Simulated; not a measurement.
Gas-phase electronic energies from the program, PBE0-D4/def2-TZVP geometries. CCSD(T)/CBS adds triple-zeta CCSD(T) − MP2 to the extrapolated MP2 energy (def2 sets, frozen cores). Functionals use def2-TZVPP. For Ge outer-core shells are correlated without core-valence functions, which leaves a few kJ/mol of doubt a bond. Scalar relativity is left out up to krypton. One conformer a species, not always the lowest.

Reaction (substitution at a C–C bond): `C/C=[CH]/[GeH3]` + `[SiH3][SiH2]SS` → `CSS[SiH2][SiH3]` + `C=[CH][GeH3]`

| level | ΔE (kJ/mol) | difference from CCSD(T)/CBS |
| --- | --- | --- |
| PBE-D4 | 6.3 | -0.2 |
| PBE0-D4 | 8.2 | 1.7 |
| ωB97X-V | 8.3 | 1.8 |
| B2PLYP | 10.0 | 3.5 |
| PBE | 10.2 | 3.7 |
| r2SCAN | 9.3 | 2.8 |
| PBE0 | 11.8 | 5.3 |
| HF/def2-TZVPP | 15.7 | 9.2 |
| MP2/def2-TZVPP | 7.2 | 0.7 |
| CCSD/def2-TZVPP | 11.8 | 5.3 |
| CCSD(T)/def2-TZVPP | 9.5 | 3.0 |
| MP2/def2-QZVPP | 5.5 | -1.0 |
| SCS-MP2/def2-QZVPP | 7.0 | 0.5 |
| HF/CBS(def2) | 15.7 | 9.2 |
| MP2/CBS(def2) | 4.2 | -2.3 |
| CCSD/CBS(def2) | 8.8 | 2.3 |
| CCSD(T)/CBS | 6.5 | 0 |

Largest T1 diagnostic among the species: 0.013.

The D4 term adds −6.4 kJ/mol with B3LYP and −3.6 kJ/mol with PBE0; it sums over pairs of atoms, weighted by their polarisabilities, and B3LYP, whose exchange is more repulsive, gets the larger term. In def2-TZVPP, CCSD(T) changes the Hartree–Fock value by −6.2 kJ/mol (the triples alone add −2.3 kJ/mol) and MP2 changes it by −8.4 kJ/mol.

CCSD(T)/CBS has its own doubt, a few kJ/mol and more with outer-core shells, so smaller differences from it don't rank the levels.

B3LYP here is the variant with VWN-RPA as its local correlation; programs differ in this.

Wall-clock times of runs on species here (9 to 13 atoms): PBE-D4/def2-TZVPP single point (4 runs), 2.4 to 4.1 s each; wB97X-V/def2-TZVPP single point (4 runs), 7.5 to 15 s each; MP2/def2-QZVPP single point (4 runs), 16 to 42 s each; CCSD(T)/def2-TZVPP single point (4 runs), 81 s to 16 min each. They ran on 2 to 4 threads of Arm Neoverse V1 or Arm Neoverse V2 (where recorded). Some hosts were shared, so the times are rough. The program was a development build.
